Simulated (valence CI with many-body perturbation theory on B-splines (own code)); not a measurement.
Results of a calculation; reference values are marked as such.
**Ladder of approximations for Es86+**

Method: valence CI with perturbative core correlation (CI+MBPT): three valence electrons over a frozen Dirac-Fock core [Ne], a basis of 11 s, 11 p, 9 d, 7 f, 5 g, 2 h, 1 i functions for each j, with the one-electron correlation potential Σ1, the two-electron term Σ2, the three-electron term Σ3, Breit, model QED; selected CI, second order for the rest (own B-spline code, finite nucleus).

No measured spectrum was set against this ion. As an estimate, large intervals hold to a few tenths of a per cent, small ones and those within an open d or f shell to about a per cent.

Each rung adds one term. CI alone is the Dirac-Coulomb CI over the frozen core; QED comes last and gives the full result, which names the levels. Energies are above (3s^2 3p1/2) J=1/2 on the same rung, in eV.

Levels are named by their leading jj configuration (3d3/2^4 stands for four electrons in 3d with j = 3/2), which in mixed levels can hold well under half, so a name can repeat and another be missing. Letters in brackets count levels of one name in rising energy.

| Level | CI alone | + Σ1 | + Σ2 | + Σ3 | + Breit | Full |
| --- | --- | --- | --- | --- | --- | --- |
| (3s 3p1/2^2) J=1/2 | 276.6 | 276.2 | 276.1 | 276.1 | 289.3 | 276.4 |
| (3s^2 3p3/2) J=3/2 | 1555.7 | 1556.1 | 1556.4 | 1556.3 | 1539.3 | 1539.6 |
| (3s 3p1/2 3p3/2) J=3/2 [a] | 1784.5 | 1784.5 | 1785.0 | 1785.0 | 1780.4 | 1768.1 |
| (3s 3p1/2 3p3/2) J=5/2 | 1814.5 | 1814.5 | 1814.8 | 1814.8 | 1808.2 | 1795.7 |
| (3s 3p1/2 3p3/2) J=3/2 [b] | 1836.3 | 1836.3 | 1836.4 | 1836.4 | 1826.9 | 1817.5 |
| (3s 3p1/2 3p3/2) J=1/2 | 1857.0 | 1857.0 | 1856.7 | 1856.7 | 1852.4 | 1839.8 |
| (3s^2 3d3/2) J=3/2 | 1909.6 | 1909.7 | 1909.0 | 1908.9 | 1895.3 | 1888.5 |
| (3s 3p1/2 3d3/2) J=3/2 [a] | 2091.0 | 2090.7 | 2090.9 | 2091.0 | 2086.8 | 2070.0 |
| (3s 3p1/2 3d3/2) J=5/2 | 2123.9 | 2123.6 | 2123.6 | 2123.6 | 2116.2 | 2100.0 |
| (3p1/2^2 3p3/2) J=3/2 | 2119.6 | 2119.3 | 2119.0 | 2119.1 | 2121.9 | 2100.1 |
| (3s 3p1/2 3d3/2) J=1/2 | 2163.9 | 2163.6 | 2163.1 | 2163.0 | 2158.3 | 2142.2 |
| (3s 3p1/2 3d3/2) J=3/2 [b] | 2183.9 | 2183.6 | 2182.9 | 2182.8 | 2181.1 | 2162.2 |
| (3s^2 3d5/2) J=5/2 | 2206.2 | 2206.6 | 2206.3 | 2206.3 | 2181.8 | 2179.1 |
| (3p1/2^2 3d3/2) J=3/2 | 2424.9 | 2424.3 | 2423.8 | 2423.8 | 2431.7 | 2402.8 |
| (3s 3p1/2 3d5/2) J=5/2 [a] | 2440.2 | 2440.2 | 2440.1 | 2440.1 | 2428.4 | 2413.0 |
| (3s 3p1/2 3d5/2) J=7/2 | 2466.3 | 2466.4 | 2466.1 | 2466.1 | 2451.7 | 2436.3 |
| (3s 3p1/2 3d5/2) J=5/2 [b] | 2479.7 | 2479.8 | 2479.5 | 2479.4 | 2466.6 | 2451.1 |
| (3s 3p1/2 3d5/2) J=3/2 | 2482.3 | 2482.4 | 2481.9 | 2481.9 | 2470.8 | 2455.3 |
| (3p1/2^2 3d5/2) J=5/2 | 2769.2 | 2768.9 | 2768.2 | 2768.1 | 2769.0 | 2740.7 |
| (3s 3p3/2^2) J=5/2 | 3357.1 | 3357.7 | 3358.2 | 3358.2 | 3335.6 | 3323.4 |
| (3s 3p3/2^2) J=1/2 | 3411.0 | 3411.5 | 3411.7 | 3411.7 | 3391.1 | 3378.8 |
| (3s 3p3/2^2) J=3/2 | 3422.7 | 3423.3 | 3423.1 | 3423.1 | 3401.5 | 3389.2 |
| (3s 3p3/2 3d3/2) J=5/2 [a] | 3646.3 | 3646.5 | 3646.8 | 3646.9 | 3628.9 | 3609.3 |
| (3p1/2 3p3/2^2) J=3/2 | 3660.2 | 3660.3 | 3660.3 | 3660.4 | 3646.1 | 3624.8 |
| (3s 3p3/2 3d3/2) J=1/2 [a] | 3676.8 | 3677.0 | 3677.1 | 3677.1 | 3657.1 | 3640.6 |
| (3s 3p3/2 3d3/2) J=3/2 [a] | 3680.8 | 3681.0 | 3680.9 | 3680.9 | 3662.2 | 3643.5 |
| (3s 3p3/2 3d3/2) J=7/2 | 3692.1 | 3692.3 | 3692.3 | 3692.3 | 3667.0 | 3651.2 |
| (3p1/2 3p3/2^2) J=1/2 | 3687.9 | 3688.1 | 3688.1 | 3688.1 | 3674.3 | 3652.5 |
| (3s 3p3/2 3d3/2) J=5/2 [b] | 3696.5 | 3696.6 | 3696.5 | 3696.4 | 3677.1 | 3657.9 |
| (3s 3p3/2 3d3/2) J=3/2 [b] | 3736.6 | 3736.8 | 3736.3 | 3736.2 | 3714.4 | 3697.7 |
| (3s 3p3/2 3d3/2) J=5/2 [c] | 3752.7 | 3752.9 | 3752.2 | 3752.1 | 3730.9 | 3713.2 |

How does the ionisation energy move along the ladder, and which term matters most?

CI alone 14059, + Σ1 14060, + Σ2 14061, + Σ3 14060, + Breit 14030, + QED 14027 eV. The largest step is Breit, -31 eV. NIST lists 14030 ± 240 eV (theoretical).

Timing: the run behind this took 95 s (wall time) on one thread of AMD EPYC 7B13 (Zen 3). The host was shared, so the time is rough.
